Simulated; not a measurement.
`C=C[SiH2][Si](O)(O)F` + `CO[SiH2]Cl` → `C=C[SiH2]Cl` + `CO[SiH2][Si](O)(O)F`  (redistribution)

Program: an electronic-structure code. Geometries: PBE0-D4/def2-TZVP. ΔE: electronic, gas phase. CBS: MP2 limit from def2 TZ/QZ plus the TZ coupled-cluster correction, frozen cores. DFT in def2-TZVPP. B3LYP here is the variant with VWN-RPA as its local correlation; programs differ in this. Each species was taken in one conformer, which may not be the lowest.

```csv
level,ΔE (kcal/mol),difference from CCSD(T)/CBS
PBE-D4,4.5,0.4
r2SCAN-D4,4.5,0.4
PBE0-D4,4.3,0.2
B3LYP-D4,4.1,0.0
ωB97X-V,4.0,-0.1
ωB97M-V,4.3,0.2
B2PLYP,3.5,-0.6
PBE,3.9,-0.2
r2SCAN,4.3,0.2
PBE0,3.7,-0.4
B3LYP,3.1,-1.0
HF/def2-TZVPP,2.3,-1.8
MP2/def2-TZVPP,4.1,0.0
SCS-MP2/def2-TZVPP,3.7,-0.4
CCSD/def2-TZVPP,3.9,-0.2
CCSD(T)/def2-TZVPP,4.2,0.1
HF/def2-QZVPP,2.2,-1.9
MP2/def2-QZVPP,4.0,-0.1
SCS-MP2/def2-QZVPP,3.6,-0.5
HF/CBS(def2),2.2,-1.9
MP2/CBS(def2),4.0,-0.1
CCSD/CBS(def2),3.7,-0.4
CCSD(T)/CBS,4.1,0
```

Largest T1 diagnostic among the species: 0.013.

The D4 term adds +1.0 kcal/mol with B3LYP and +0.6 kcal/mol with PBE0; it sums over pairs of atoms, weighted by their polarisabilities, and B3LYP, whose exchange is more repulsive, gets the larger term. In def2-TZVPP, CCSD(T) changes the Hartree–Fock value by +1.9 kcal/mol (the triples alone add +0.4 kcal/mol) and MP2 changes it by +1.8 kcal/mol.

CCSD(T)/CBS has its own doubt, a few kJ/mol and more with outer-core shells, so smaller differences from it don't rank the levels.

Wall-clock times of runs on species here (9 to 14 atoms): PBE-D4/def2-TZVPP single point (4 runs), 1.9 to 6.5 s each on 2 threads, plus one NVIDIA H100 GPU for 2 of the runs; PBE0-D4/def2-TZVP vibrational analysis (2 runs), 2 to 2.8 min each on 2 threads. The processor was AMD EPYC 7R13 (where recorded). Some hosts and some GPUs were shared with other jobs. The program was a development build.
